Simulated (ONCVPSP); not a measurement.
## americium (Am): ONCV pseudisation with LDA (Perdew-Wang 92), scalar-relativistic reference atom.

The input file (ONCVPSP 4.0.1):

```
# ATOM AND REFERENCE CONFIGURATION
# atsym  z   nc   nv     iexc    psfile
  Am 95.00   14    4  -001012      upf
#
#   n    l    f
    1    0    2.00
    2    0    2.00
    2    1    6.00
    3    0    2.00
    3    1    6.00
    3    2   10.00
    4    0    2.00
    4    1    6.00
    4    2   10.00
    4    3   14.00
    5    0    2.00
    5    1    6.00
    5    2   10.00
    5    3    6.00
    6    0    2.00
    6    1    6.00
    6    2    1.00
    7    0    2.00
#
# PSEUDOPOTENTIAL AND OPTIMIZATION
# lmax
    2
#
#   l,   rc,      ep,       ncon, nbas, qcut
    0    2.40    0.00    4    9    4.20
    1    2.50    0.00    4    9    6.40
    2    3.30    0.00    4    9    5.70
#
# LOCAL POTENTIAL
# lloc, lpopt,  rc(5),   dvloc0
    4    5    2.25    3.00
#
# VANDERBILT-KLEINMAN-BYLANDER PROJECTORs
# l, nproj, debl
    0    2    1.50
    1    2    2.80
    2    2    2.00
#
# MODEL CORE CHARGE
# icmod, fcfact, rcfact
    3    4.25    1.30
#
# LOG DERIVATIVE ANALYSIS
# epsh1, epsh2, depsh
   -3.00    5.00    0.02
#
# OUTPUT GRID
# rlmax, drl
    6.00    0.01
#
# TEST CONFIGURATIONS
# ncnf
    4
# nvcnf
#   n    l    f
    4
    6    0    2.00
    6    1    6.00
    6    2    1.00
    7    0    1.00
#
    4
    6    0    2.00
    6    1    6.00
    6    2    1.00
    7    0    0.00
#
    4
    6    0    2.00
    6    1    6.00
    6    2    0.00
    7    0    0.00
#
    5
    6    0    2.00
    6    1    6.00
    6    2    1.00
    7    0    0.00
    7    1    2.00
#
```

Command:

```bash
oncvpsp.x < Am.dat > Am.out
```

The program printed (shortened: citation, most of the input echo, consistency checks and plot data are left out):

```
ONCVPSP  (Optimized Norm-Conservinng Vanderbilt PSeudopotential)
scalar-relativistic version 4.0.1

#   n    l    f        energy (Ha)
    1    0    2.00    -4.6147365E+03
    2    0    2.00    -8.7369799E+02
    2    1    6.00    -7.1692085E+02
    3    0    2.00    -2.2295754E+02
    3    1    6.00    -1.7981694E+02
    3    2   10.00    -1.4437937E+02
    4    0    2.00    -5.7942704E+01
    4    1    6.00    -4.3879120E+01
    4    2   10.00    -3.0424227E+01
    4    3   14.00    -1.6385651E+01
    5    0    2.00    -1.3159465E+01
    5    1    6.00    -8.7241738E+00
    5    2   10.00    -4.2502355E+00
    5    3    6.00    -2.2501825E-01
    6    0    2.00    -1.9940713E+00
    6    1    6.00    -9.3646037E-01
    6    2    1.00    -8.3237936E-02
    7    0    2.00    -1.6998587E-01

Reference configufation results
  iterations    29
  all-electron total energy (Ha)   -3.03753902D+04

Begin loop to  construct optimized pseudo wave functions
and semi-local pseudopoentials for all angular momenta

Calculating optimized projector #   1

 for l=   0

    Fraction of norm inside rc  0.978242
    Optimizing pswf for qcut=   4.20 a_B^-1,  ecut=   8.84 Ha
    Residual kinetic energy error=  5.39D-05 Ha

    Energy error per electron        Cutoff
         Ha          eV             Ha
         0.01000     0.27211        2.67
         0.00100     0.02721        6.09
         0.00010     0.00272        8.43
         0.00001     0.00027       36.21

Calculating optimized projector #   2

 for l=   0

    Fraction of norm inside rc  0.107449
    Optimizing pswf for qcut=   4.20 a_B^-1,  ecut=   8.84 Ha
    Residual kinetic energy error=  1.22D-04 Ha

    Energy error per electron        Cutoff
         Ha          eV             Ha
         0.01000     0.27211        2.46
         0.00100     0.02721        6.48
         0.00010     0.00272        9.52
         0.00001     0.00027       40.86

   Wellstate for l =  1  n =  9
     eigenvalue =   1.8635
     asymptotic potential =   2.3635
     half-point radius =  5.3529

Calculating optimized projector #   1

 for l=   1

    Fraction of norm inside rc  0.907294
    Optimizing pswf for qcut=   6.40 a_B^-1,  ecut=  20.46 Ha
    Residual kinetic energy error=  1.30D-08 Ha

    Energy error per electron        Cutoff
         Ha          eV             Ha
         0.01000     0.27211        4.36
         0.00100     0.02721       10.85
         0.00010     0.00272       13.76
         0.00001     0.00027       15.94

Calculating optimized projector #   2

 for l=   1

    Fraction of norm inside rc  0.137509
    Optimizing pswf for qcut=   6.40 a_B^-1,  ecut=  20.46 Ha
    Residual kinetic energy error=  3.07D-07 Ha

    Energy error per electron        Cutoff
         Ha          eV             Ha
         0.01000     0.27211        6.15
         0.00100     0.02721       12.67
         0.00010     0.00272       15.55
         0.00001     0.00027       17.76

   Wellstate for l =  2  n =  9
     eigenvalue =   1.9168
     asymptotic potential =   2.4168
     half-point radius =  6.0502

Calculating optimized projector #   1

 for l=   2

    Fraction of norm inside rc  0.620996
    Optimizing pswf for qcut=   5.71 a_B^-1,  ecut=  16.28 Ha
    Residual kinetic energy error=  4.46D-10 Ha

    Energy error per electron        Cutoff
         Ha          eV             Ha
         0.01000     0.27211        4.03
         0.00100     0.02721        5.90
         0.00010     0.00272        7.62
         0.00001     0.00027        9.24

Calculating optimized projector #   2

 for l=   2

    Fraction of norm inside rc  0.220699
    Optimizing pswf for qcut=   5.71 a_B^-1,  ecut=  16.28 Ha
    Residual kinetic energy error=  6.17D-09 Ha

    Energy error per electron        Cutoff
         Ha          eV             Ha
         0.01000     0.27211        5.30
         0.00100     0.02721        6.86
         0.00010     0.00272        8.34
         0.00001     0.00027       10.19

Construct Vanderbilt / Kleinmman-Bylander projectors

B matrix Hermiticity error, ll=   0
   1   2    1.9884E-04

  Orthonormal projector coefficients -1.5006E+00  1.3831E+00

B matrix Hermiticity error, ll=   1
   1   2    2.6688E-04

  Orthonormal projector coefficients  7.1569E+00 -1.2143E+00

B matrix Hermiticity error, ll=   2
   1   2    8.5409E-05

  Orthonormal projector coefficients -7.5931E-01  1.5396E-01

Model core correction analysis
  based on d2Exc/dn_idn_j

d2excae - all-electron derivatives

   -1.999990D-02   -1.639026D-02   -4.829345D-03   -1.654892D-03
   -1.639022D-02   -1.796779D-02   -8.919720D-03   -3.748366D-03
   -4.829329D-03   -8.919600D-03   -1.499504D-02   -1.541411D-02
   -1.654864D-03   -3.748052D-03   -1.541105D-02   -2.057355D-02

d2excps - pseudofunction derivatives with no core correction

   -4.786301D-02   -2.726665D-02   -6.987328D-03   -4.108808D-03
   -2.726837D-02   -2.695083D-02   -1.169284D-02   -4.801587D-03
   -6.987572D-03   -1.169287D-02   -1.675629D-02   -1.654544D-02
   -4.109801D-03   -4.801227D-03   -1.654203D-02   -2.189847D-02

rms 2nd derivative error    8.441183E-03

rmatch, rhocmatch    1.3824    3.1080

Teter function model core charge with specified parameters

d2excps - pseudofunction derivatives with core correction

   -2.727659D-02   -1.890905D-02   -5.608932D-03   -2.470754D-03
   -1.890900D-02   -2.107279D-02   -1.033421D-02   -4.291590D-03
   -5.608894D-03   -1.033404D-02   -1.630967D-02   -1.644621D-02
   -2.470743D-03   -4.291187D-03   -1.644280D-02   -2.173386D-02

rms 2nd derivative error    2.340170E-03

Pseudoatom total energy  -35.868697

Diagnostic tests using Vanderbilt-Kleinman-Bylander pseudopotentials
  1 or more projectors used as specified by nproj input data

   l    rcore       rmatch      e in        delta e   norm test  slope test

   0   2.4112730   2.4844845  -1.9940713   0.0000018   1.0001806   1.0001686
   0   2.4112730   2.4844845  -0.1699859   0.0000010   1.0000215   1.0000171

   1   2.5143878   2.5907300  -0.9364604   0.0000017   1.0000484   1.0000522
   1   2.5143878   2.5907300   1.8635396   0.0000224   1.0001727   1.0001727

   2   3.3108489   3.4113735  -0.0832379   0.0000001   1.0000240   1.0000273
   2   3.3108489   3.4113735   1.9167621   0.0000075   1.0000863   1.0000863

 Testing for bound ghosts
   n   l    E NL Schr. Eq   E Basis Diag.   E Cutoff

   1   0       -1.994070       -1.994069     60.52
   2   0       -0.169985       -0.158135     60.52

   2   1       -0.936459       -0.936457     62.76

   3   2       -0.083238       -0.082551     40.41

 Testing for highly-localized positive-energy ghosts
       l    <radius>/rc     E Basis Diag.   E Cutoff

       1        0.943570       18.667913     62.76  WARNING - GHOST(+)

Test configuration 0

   n   l     f        eae           eps        diff
   1   0  2.0000-4614.73646222
   2   0  2.0000 -873.69798840
   2   1  6.0000 -716.92084515
   3   0  2.0000 -222.95754068
   3   1  6.0000 -179.81694200
   3   2 10.0000 -144.37936864
   4   0  2.0000  -57.94270384
   4   1  6.0000  -43.87911950
   4   2 10.0000  -30.42422730
   4   3 14.0000  -16.38565103
   5   0  2.0000  -13.15946474
   5   1  6.0000   -8.72417375
   5   2 10.0000   -4.25023549
   5   3  6.0000   -0.22501825
   6   0  2.0000   -1.99407133   -1.99406956    1.76D-06
   6   1  6.0000   -0.93646037   -0.93645867    1.70D-06
   6   2  1.0000   -0.08323794   -0.08323787    6.41D-08
   7   0  2.0000   -0.16998587   -0.16998489    9.82D-07

    Total energies and differences
      AE_ref= -3.03753902D+04  AE_tst= -3.03753902D+04  dif=  0.00D+00
      PS_ref= -3.58686969D+01  PS_tst= -3.58686969D+01  dif= -1.49D-13
      PSP excitation error=  1.49D-13

Test configuration 1

   n   l     f        eae           eps        diff
   1   0  2.0000-4614.97357287
   2   0  2.0000 -873.93410608
   2   1  6.0000 -717.15697562
   3   0  2.0000 -223.19328229
   3   1  6.0000 -180.05268329
   3   2 10.0000 -144.61508682
   4   0  2.0000  -58.17854988
   4   1  6.0000  -44.11497375
   4   2 10.0000  -30.66006646
   4   3 14.0000  -16.62144747
   5   0  2.0000  -13.39525156
   5   1  6.0000   -8.96000949
   5   2 10.0000   -4.48615748
   5   3  6.0000   -0.46062849
   6   0  2.0000   -2.23057943   -2.23644848   -5.87D-03
   6   1  6.0000   -1.17227729   -1.17551351   -3.24D-03
   6   2  1.0000   -0.29840916   -0.29906249   -6.53D-04
   7   0  1.0000   -0.36866960   -0.36874337   -7.38D-05

    Total energies and differences
      AE_ref= -3.03753902D+04  AE_tst= -3.03751232D+04  dif=  2.67D-01
      PS_ref= -3.58686969D+01  PS_tst= -3.56014548D+01  dif=  2.67D-01
      PSP excitation error= -1.82D-04

Test configuration 2

   n   l     f        eae           eps        diff
   1   0  2.0000-4615.24721169
   2   0  2.0000 -874.20629372
   2   1  6.0000 -717.42918239
   3   0  2.0000 -223.46474278
   3   1  6.0000 -180.32413982
   3   2 10.0000 -144.88653262
   4   0  2.0000  -58.45012278
   4   1  6.0000  -44.38655371
   4   2 10.0000  -30.93162276
   4   3 14.0000  -16.89292664
   5   0  2.0000  -13.66663306
   5   1  6.0000   -9.23144778
   5   2 10.0000   -4.75771340
   5   3  6.0000   -0.73117038
   6   0  2.0000   -2.50260187   -2.51797040   -1.54D-02
   6   1  6.0000   -1.44212437   -1.45062415   -8.50D-03
   6   2  1.0000   -0.54148777   -0.54314790   -1.66D-03

    Total energies and differences
      AE_ref= -3.03753902D+04  AE_tst= -3.03746474D+04  dif=  7.43D-01
      PS_ref= -3.58686969D+01  PS_tst= -3.51254458D+01  dif=  7.43D-01
      PSP excitation error= -3.99D-04

Test configuration 3

psatom: WARNING lschvkbb convergence error n,l,iter=   3   2   4
ea(ii),et,emin,emax -9.082580E-02 -9.990838E-02 -9.990838E-02 -9.990838E-02
run_config: WARNING for fully non-local PS atom, stg. 1
 WARNING no output for configuration 4

Test configuration 4

   n   l     f        eae           eps        diff
   1   0  2.0000-4614.84535724
   2   0  2.0000 -873.80585134
   2   1  6.0000 -717.02866510
   3   0  2.0000 -223.06504485
   3   1  6.0000 -179.92443921
   3   2 10.0000 -144.48685179
   4   0  2.0000  -58.05045931
   4   1  6.0000  -43.98689188
   4   2 10.0000  -30.53198755
   4   3 14.0000  -16.49335219
   5   0  2.0000  -13.26723750
   5   1  6.0000   -8.83202891
   5   2 10.0000   -4.35825230
   5   3  6.0000   -0.33251519
   6   0  2.0000   -2.10321070   -2.11260961   -9.40D-03
   6   1  6.0000   -1.04384858   -1.04847126   -4.62D-03
   6   2  1.0000   -0.16584835   -0.16656300   -7.15D-04
   7   1  2.0000   -0.08949436   -0.08963513   -1.41D-04

    Total energies and differences
      AE_ref= -3.03753902D+04  AE_tst= -3.03751181D+04  dif=  2.72D-01
      PS_ref= -3.58686969D+01  PS_tst= -3.55962694D+01  dif=  2.72D-01
      PSP excitation error= -3.21D-04
```

The run took about 4.4 s on one core of a shared server CPU.
